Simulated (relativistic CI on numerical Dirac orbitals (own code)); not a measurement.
Slater and spin-orbit integrals, Fm LVI

Computed by Dirac-Coulomb-Breit CI, KLI orbitals optimised for each configuration, a model potential for QED, unscaled Slater integrals (own radial code, finite nucleus).

Slater integrals F^k, G^k are unscaled and averaged over j, outside the closed core [Ar] 3d10; ζ comes from projecting the Hamiltonian with its Breit term on Σ l·s of the shell.

- 4s²4p⁶4d⁹: ζ(4d) = 272240 cm⁻¹; <r>(4d) = 0.2805, <r^2>(4d) = 0.09018 (bohr units).
- 4s²4p⁶4d⁸4f: F^2(4d,4d) = 354530, F^4(4d,4d) = 241340, ζ(4d) = 272000, F^2(4d,4f) = 358780, F^4(4d,4f) = 232350, G^1(4d,4f) = 349560, G^3(4d,4f) = 246440, G^5(4d,4f) = 182720, ζ(4f) = 58725 cm⁻¹; <r>(4d) = 0.2807, <r^2>(4d) = 0.09029, <r>(4f) = 0.2578, <r^2>(4f) = 0.07509 (bohr units).
- 4s²4p⁵4d¹⁰: ζ(4p) = 2.3992e+06 cm⁻¹; <r>(4p) = 0.2781, <r^2>(4p) = 0.08809 (bohr units).

(1) Give the Racah parameters of the d shell in 4s²4p⁶4d⁸4f.

Averages of the first 10 configurations, taken without configuration mixing, which lowers the lowest level and can move excited configurations by several eV; other configurations of the list can lie among them:

```csv
Configuration,Parity,States,Average energy above the lowest level (eV)
4s²4p⁶4d⁹,even,10,35.8
4s²4p⁶4d⁸4f,odd,630,414.2
4s²4p⁵4d¹⁰,odd,6,535.9
4s²4p⁵4d⁹4f,even,840,910.6
4s4p⁶4d¹⁰,even,2,1028.8
4s4p⁶4d⁹4f,odd,280,1403.8
4s²4p⁶4d⁸5s,even,90,1044.5
4s²4p⁶4d⁷4f5s,odd,3360,1422.1
4s²4p⁶4d⁸5p,odd,270,1257.9
4s²4p⁶4d⁸5d,even,450,1476.4
```

## Answers

(1) B = F²/49 − 5F⁴/441 = 4499 cm⁻¹ and C = 35F⁴/441 = 19154 cm⁻¹.

Cost: the run behind this took 0.57 s of wall time on one thread of Intel Xeon 6975P-C (Granite Rapids). The host was shared, so the time is rough.
